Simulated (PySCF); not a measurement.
Excitations are Tamm–Dancoff values on a coarser integration grid. The basis has no diffuse functions, so Rydberg states are missing or too high.

Z-matrix (Å, degrees):
```
C
N 1 1.3320
H 2 1.0095 1 119.39
H 2 1.0264 3 115.73 1 -180.00
N 1 1.3320 2 113.14 3 179.99
H 5 1.0095 1 119.39 2 180.00
H 5 1.0264 6 115.73 1 -179.99
```
Charge 0, spin multiplicity 1.

Question: Estimate the dipole moment, S1–T1 gap (TDA), S1 oscillator strength, brightest of the four lowest singlets (TDA) and T1 excitation (TDA) that PBE-D3(BJ)/def2-TZVP // PBE0-D4/def2-SVP (PySCF) returns for this input.

Answer: 
| Quantity | Value |
|---|---|
| dipole moment | 2.74 D |
| S1–T1 gap (TDA) | 1.18 eV |
| S1 oscillator strength | 0.079 |
| brightest of the four lowest singlets (TDA) | 6.12 eV |
| T1 excitation (TDA) | 3.79 eV |
